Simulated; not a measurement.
Molecular dynamics of C$_{2}$H$_{12}$OSi$_{3}$

Input:

```yaml
crystal:
  periodic: [false, false, false]
  atoms:
    - { symbol: Si, position_ang: [-0.011318, -0.073083, 0.005728] }
    - { symbol: O, position_ang: [0.238488, -0.27286, 1.71056] }
    - { symbol: C, position_ang: [-1.017939, -0.362724, 2.421095] }
    - { symbol: H, position_ang: [-1.642754, -1.230278, 2.116817] }
    - { symbol: H, position_ang: [-0.788088, -0.485701, 3.495687] }
    - { symbol: H, position_ang: [-1.652611, 0.544678, 2.322164] }
    - { symbol: C, position_ang: [1.742801, 0.050689, -0.650473] }
    - { symbol: H, position_ang: [2.316889, -0.851065, -0.416445] }
    - { symbol: H, position_ang: [1.75304, 0.178928, -1.737289] }
    - { symbol: H, position_ang: [2.271213, 0.901663, -0.210095] }
    - { symbol: Si, position_ang: [-1.134124, 1.839543, -0.45798] }
    - { symbol: H, position_ang: [-2.544838, 1.720603, -0.173469] }
    - { symbol: H, position_ang: [-0.626045, 2.961006, 0.296521] }
    - { symbol: H, position_ang: [-1.004538, 2.158332, -1.860536] }
    - { symbol: Si, position_ang: [-1.036951, -1.873504, -0.91047] }
    - { symbol: H, position_ang: [-2.414174, -1.98327, -0.490537] }
    - { symbol: H, position_ang: [-1.034816, -1.759765, -2.350106] }
    - { symbol: H, position_ang: [-0.370536, -3.107092, -0.565073] }
basis:
  gaussian: { orbitals: STO-3G }
hamiltonian:
  xc: pbe0
md:
  timestep: 1.0
  n_steps: 100
  ensemble: nvt_nose_hoover
  temperature: 2000.0
  initial_velocities: maxwell_boltzmann
  seed: 996057
  temperature_schedule:
    - { n_steps: 25, end_temperature: 2000.0 }
    - { n_steps: 75, end_temperature: 10.0 }
```

Command:

```bash
$ dft run input.yaml --threads 1 --pin off --max-ram 2048MiB --backend cpu --events-out ev --progress --plain --runs-dir out
```

It starts from a relaxed structure.

Output, in part (one step line in 2, the closing report, with atoms numbered from 0):

```
md step     0: t =     0.00 fs  T =  2000.0 K (target 2000.0 K)  F+E_penalty+E_count = -27609.13529629 eV  E_kin = 4.136320 eV  conserved = -27604.99897633 eV  (21 SCF iters)
md step     2: t =     2.00 fs  T =  1514.6 K (target 2000.0 K)  F+E_penalty+E_count = -27608.06255441 eV  E_kin = 3.132447 eV  conserved = -27604.93018219 eV  (26 SCF iters)
md step     4: t =     4.00 fs  T =  1234.4 K (target 2000.0 K)  F+E_penalty+E_count = -27607.50073384 eV  E_kin = 2.552969 eV  conserved = -27604.94838607 eV  (26 SCF iters)
md step     6: t =     6.00 fs  T =  1042.5 K (target 2000.0 K)  F+E_penalty+E_count = -27607.11179869 eV  E_kin = 2.156159 eV  conserved = -27604.95746896 eV  (26 SCF iters)
md step     8: t =     8.00 fs  T =   744.7 K (target 2000.0 K)  F+E_penalty+E_count = -27606.46817937 eV  E_kin = 1.540257 eV  conserved = -27604.93134308 eV  (26 SCF iters)
md step    10: t =    10.00 fs  T =   879.7 K (target 2000.0 K)  F+E_penalty+E_count = -27606.76062730 eV  E_kin = 1.819265 eV  conserved = -27604.94706045 eV  (26 SCF iters)
md step    12: t =    12.00 fs  T =  1137.6 K (target 2000.0 K)  F+E_penalty+E_count = -27607.29950508 eV  E_kin = 2.352793 eV  conserved = -27604.95625664 eV  (26 SCF iters)
md step    14: t =    14.00 fs  T =  1198.5 K (target 2000.0 K)  F+E_penalty+E_count = -27607.41847954 eV  E_kin = 2.478740 eV  conserved = -27604.95467006 eV  (25 SCF iters)
md step    16: t =    16.00 fs  T =  1138.1 K (target 2000.0 K)  F+E_penalty+E_count = -27607.26992864 eV  E_kin = 2.353678 eV  conserved = -27604.93720461 eV  (23 SCF iters)
md step    18: t =    18.00 fs  T =  1265.8 K (target 2000.0 K)  F+E_penalty+E_count = -27607.55493372 eV  E_kin = 2.617834 eV  conserved = -27604.96517984 eV  (25 SCF iters)
md step    20: t =    20.00 fs  T =  1013.3 K (target 2000.0 K)  F+E_penalty+E_count = -27607.01149913 eV  E_kin = 2.095611 eV  conserved = -27604.95168747 eV  (25 SCF iters)
md step    22: t =    22.00 fs  T =   803.3 K (target 2000.0 K)  F+E_penalty+E_count = -27606.53817416 eV  E_kin = 1.661252 eV  conserved = -27604.91908963 eV  (25 SCF iters)
md step    24: t =    24.00 fs  T =  1189.9 K (target 2000.0 K)  F+E_penalty+E_count = -27607.38561562 eV  E_kin = 2.460986 eV  conserved = -27604.97519036 eV  (25 SCF iters)
md step    26: t =    26.00 fs  T =  1109.8 K (target 1986.7 K)  F+E_penalty+E_count = -27607.17362358 eV  E_kin = 2.295316 eV  conserved = -27604.93966645 eV  (25 SCF iters)
md step    28: t =    28.00 fs  T =  1189.7 K (target 1933.7 K)  F+E_penalty+E_count = -27607.33043834 eV  E_kin = 2.460589 eV  conserved = -27604.94217970 eV  (25 SCF iters)
md step    30: t =    30.00 fs  T =  1430.3 K (target 1880.6 K)  F+E_penalty+E_count = -27607.84379776 eV  E_kin = 2.958166 eV  conserved = -27604.97207781 eV  (25 SCF iters)
md step    32: t =    32.00 fs  T =  1197.3 K (target 1827.5 K)  F+E_penalty+E_count = -27607.32164016 eV  E_kin = 2.476156 eV  conserved = -27604.94657796 eV  (25 SCF iters)
md step    34: t =    34.00 fs  T =   968.1 K (target 1774.5 K)  F+E_penalty+E_count = -27606.82631926 eV  E_kin = 2.002176 eV  conserved = -27604.93771087 eV  (24 SCF iters)
md step    36: t =    36.00 fs  T =  1002.8 K (target 1721.4 K)  F+E_penalty+E_count = -27606.89668470 eV  E_kin = 2.073881 eV  conserved = -27604.94838567 eV  (25 SCF iters)
md step    38: t =    38.00 fs  T =  1005.9 K (target 1668.3 K)  F+E_penalty+E_count = -27606.89789013 eV  E_kin = 2.080451 eV  conserved = -27604.95653138 eV  (25 SCF iters)
md step    40: t =    40.00 fs  T =   891.4 K (target 1615.3 K)  F+E_penalty+E_count = -27606.62199596 eV  E_kin = 1.843551 eV  conserved = -27604.93045580 eV  (25 SCF iters)
md step    42: t =    42.00 fs  T =  1167.0 K (target 1562.2 K)  F+E_penalty+E_count = -27607.20896639 eV  E_kin = 2.413440 eV  conserved = -27604.96240377 eV  (25 SCF iters)
md step    44: t =    44.00 fs  T =  1142.7 K (target 1509.1 K)  F+E_penalty+E_count = -27607.13726185 eV  E_kin = 2.363320 eV  conserved = -27604.95896560 eV  (25 SCF iters)
md step    46: t =    46.00 fs  T =   873.0 K (target 1456.1 K)  F+E_penalty+E_count = -27606.52679644 eV  E_kin = 1.805448 eV  conserved = -27604.92176580 eV  (25 SCF iters)
md step    48: t =    48.00 fs  T =  1130.2 K (target 1403.0 K)  F+E_penalty+E_count = -27607.07284357 eV  E_kin = 2.337472 eV  conserved = -27604.95171196 eV  (25 SCF iters)
md step    50: t =    50.00 fs  T =  1276.6 K (target 1349.9 K)  F+E_penalty+E_count = -27607.36922536 eV  E_kin = 2.640268 eV  conserved = -27604.96593841 eV  (25 SCF iters)
md step    52: t =    52.00 fs  T =  1143.6 K (target 1296.9 K)  F+E_penalty+E_count = -27607.03429389 eV  E_kin = 2.365180 eV  conserved = -27604.92616242 eV  (25 SCF iters)
md step    54: t =    54.00 fs  T =  1387.3 K (target 1243.8 K)  F+E_penalty+E_count = -27607.55108824 eV  E_kin = 2.869201 eV  conserved = -27604.96033780 eV  (23 SCF iters)
md step    56: t =    56.00 fs  T =  1356.2 K (target 1190.7 K)  F+E_penalty+E_count = -27607.46316353 eV  E_kin = 2.804906 eV  conserved = -27604.96038507 eV  (25 SCF iters)
md step    58: t =    58.00 fs  T =  1057.4 K (target 1137.7 K)  F+E_penalty+E_count = -27606.78754759 eV  E_kin = 2.186792 eV  conserved = -27604.92288090 eV  (26 SCF iters)
md step    60: t =    60.00 fs  T =  1186.6 K (target 1084.6 K)  F+E_penalty+E_count = -27607.06663850 eV  E_kin = 2.454157 eV  conserved = -27604.95305207 eV  (27 SCF iters)
md step    62: t =    62.00 fs  T =  1286.6 K (target 1031.5 K)  F+E_penalty+E_count = -27607.26219536 eV  E_kin = 2.660962 eV  conserved = -27604.96261813 eV  (27 SCF iters)
md step    64: t =    64.00 fs  T =  1064.0 K (target 978.5 K)  F+E_penalty+E_count = -27606.74648585 eV  E_kin = 2.200458 eV  conserved = -27604.92668765 eV  (26 SCF iters)
md step    66: t =    66.00 fs  T =  1157.3 K (target 925.4 K)  F+E_penalty+E_count = -27606.93840038 eV  E_kin = 2.393486 eV  conserved = -27604.94282989 eV  (26 SCF iters)
md step    68: t =    68.00 fs  T =  1363.2 K (target 872.3 K)  F+E_penalty+E_count = -27607.36263990 eV  E_kin = 2.819215 eV  conserved = -27604.96121198 eV  (26 SCF iters)
md step    70: t =    70.00 fs  T =  1114.9 K (target 819.3 K)  F+E_penalty+E_count = -27606.80745775 eV  E_kin = 2.305707 eV  conserved = -27604.93819937 eV  (26 SCF iters)
md step    72: t =    72.00 fs  T =  1031.1 K (target 766.2 K)  F+E_penalty+E_count = -27606.61842892 eV  E_kin = 2.132481 eV  conserved = -27604.93682500 eV  (23 SCF iters)
md step    74: t =    74.00 fs  T =  1202.7 K (target 713.1 K)  F+E_penalty+E_count = -27606.98272196 eV  E_kin = 2.487471 eV  conserved = -27604.96124455 eV  (25 SCF iters)
md step    76: t =    76.00 fs  T =   999.1 K (target 660.1 K)  F+E_penalty+E_count = -27606.52352060 eV  E_kin = 2.066396 eV  conserved = -27604.93683731 eV  (25 SCF iters)
md step    78: t =    78.00 fs  T =  1132.9 K (target 607.0 K)  F+E_penalty+E_count = -27606.78356401 eV  E_kin = 2.342990 eV  conserved = -27604.93160091 eV  (25 SCF iters)
md step    80: t =    80.00 fs  T =  1542.8 K (target 553.9 K)  F+E_penalty+E_count = -27607.65641746 eV  E_kin = 3.190666 eV  conserved = -27604.96995923 eV  (25 SCF iters)
md step    82: t =    82.00 fs  T =  1388.3 K (target 500.9 K)  F+E_penalty+E_count = -27607.29347923 eV  E_kin = 2.871287 eV  conserved = -27604.93641210 eV  (25 SCF iters)
md step    84: t =    84.00 fs  T =  1418.9 K (target 447.8 K)  F+E_penalty+E_count = -27607.35022617 eV  E_kin = 2.934488 eV  conserved = -27604.93491566 eV  (25 SCF iters)
md step    86: t =    86.00 fs  T =  1581.5 K (target 394.7 K)  F+E_penalty+E_count = -27607.71662762 eV  E_kin = 3.270724 eV  conserved = -27604.96466394 eV  (25 SCF iters)
md step    88: t =    88.00 fs  T =  1379.7 K (target 341.7 K)  F+E_penalty+E_count = -27607.28657991 eV  E_kin = 2.853379 eV  conserved = -27604.94422052 eV  (25 SCF iters)
md step    90: t =    90.00 fs  T =  1209.1 K (target 288.6 K)  F+E_penalty+E_count = -27606.93676531 eV  E_kin = 2.500565 eV  conserved = -27604.93366041 eV  (26 SCF iters)
md step    92: t =    92.00 fs  T =  1221.7 K (target 235.5 K)  F+E_penalty+E_count = -27607.00542059 eV  E_kin = 2.526609 eV  conserved = -27604.95636662 eV  (25 SCF iters)
md step    94: t =    94.00 fs  T =  1053.5 K (target 182.5 K)  F+E_penalty+E_count = -27606.66956445 eV  E_kin = 2.178768 eV  conserved = -27604.94111751 eV  (25 SCF iters)
md step    96: t =    96.00 fs  T =   961.9 K (target 129.4 K)  F+E_penalty+E_count = -27606.49644304 eV  E_kin = 1.989283 eV  conserved = -27604.92542526 eV  (25 SCF iters)
md step    98: t =    98.00 fs  T =  1286.6 K (target 76.3 K)  F+E_penalty+E_count = -27607.26390633 eV  E_kin = 2.660889 eV  conserved = -27604.96950846 eV  (25 SCF iters)
md step   100: t =   100.00 fs  T =  1200.0 K (target 23.3 K)  F+E_penalty+E_count = -27607.17304581 eV  E_kin = 2.481837 eV  conserved = -27604.95107707 eV  (23 SCF iters)
Total energy: -27607.17306880 eV, -1014.5448974643 hartree
Atom 0 at    -0.046995    -0.236377     0.025511 Å, force    -0.660098     2.036519     2.018995 eV/Å
Atom 1 at     0.008835    -0.428552     1.836422 Å, force     1.208368    -1.584077    -0.895919 eV/Å
Atom 2 at    -0.840945     0.381863     2.690305 Å, force    -2.856182    -2.117926    -2.098825 eV/Å
Atom 3 at    -1.857728     0.432175     2.163488 Å, force     0.779940     0.535180     1.232726 eV/Å
Atom 4 at    -1.038665    -0.032161     3.733428 Å, force     0.764407    -0.027477    -1.269038 eV/Å
Atom 5 at    -0.441804     1.358111     2.767556 Å, force     0.577384     2.313956     0.507803 eV/Å
Atom 6 at     1.713043     0.117520    -0.488909 Å, force     1.004176     0.778694    -0.846327 eV/Å
Atom 7 at     1.944944     1.152057    -0.967011 Å, force    -0.632315    -1.972302     1.565483 eV/Å
Atom 8 at     2.336050    -0.108202     0.393577 Å, force     0.249811     0.588326    -0.420530 eV/Å
Atom 9 at     1.995929    -0.605577    -1.259179 Å, force     0.211199    -0.107227    -0.025507 eV/Å
Atom 10 at    -1.120828     1.633804    -0.510098 Å, force     0.566866     1.392506     3.767532 eV/Å
Atom 11 at    -2.405095     1.518666    -1.028706 Å, force    -1.452477    -0.034245    -0.517820 eV/Å
Atom 12 at    -1.029486     2.684244     0.616555 Å, force    -0.438901    -1.436181    -1.608760 eV/Å
Atom 13 at    -0.235744     2.067023    -1.453381 Å, force     1.071483     1.180752    -2.057837 eV/Å
Atom 14 at    -0.987360    -1.848819    -1.169012 Å, force    -2.415013    -1.085593     2.715499 eV/Å
Atom 15 at    -0.284542    -2.705614    -2.013935 Å, force     0.836426    -0.430085    -1.224917 eV/Å
Atom 16 at    -1.179937    -2.684646     0.030716 Å, force    -0.196078    -0.179512    -0.775229 eV/Å
Atom 17 at    -2.408670    -1.631205    -1.581672 Å, force     1.381002     0.148690    -0.067328 eV/Å
Dipole moment:    -0.100492     0.090663    -0.198837 e Å
```

All steps were run. The conserved energy stayed within 5 meV per atom of its start (net change 2.7 meV per atom), so there is no drift, though single steps change it by up to 43 meV in the whole system, a sign of fast motions only just resolved. The schedule's set-point averaged 673 K over the second half and the system 1231 K, so it lags behind the ramp. A run of 0.1 ps of so small a system gives no equilibrium averages. Limits of this set-up: minimal basis.

The same pairs are bonded in the first frame and the last. Pairs count as bonded within 1.25 times the sum of covalent radii (0.12 Å more for H–H).

Last frame:

```xyz
18
Properties=species:S:1:pos:R:3
Si -0.047 -0.236 0.025
O 0.009 -0.429 1.836
C -0.841 0.382 2.690
H -1.858 0.432 2.163
H -1.039 -0.032 3.733
H -0.442 1.358 2.768
C 1.713 0.117 -0.489
H 1.945 1.152 -0.967
H 2.336 -0.108 0.394
H 1.996 -0.606 -1.259
Si -1.121 1.634 -0.510
H -2.405 1.519 -1.029
H -1.030 2.684 0.617
H -0.236 2.067 -1.453
Si -0.987 -1.849 -1.169
H -0.284 -2.706 -2.014
H -1.180 -2.685 0.031
H -2.409 -1.631 -1.582
```

Run time: 9 min on 1 thread of Arm Neoverse V1, with other jobs on the host, peak memory 0.15 GiB.
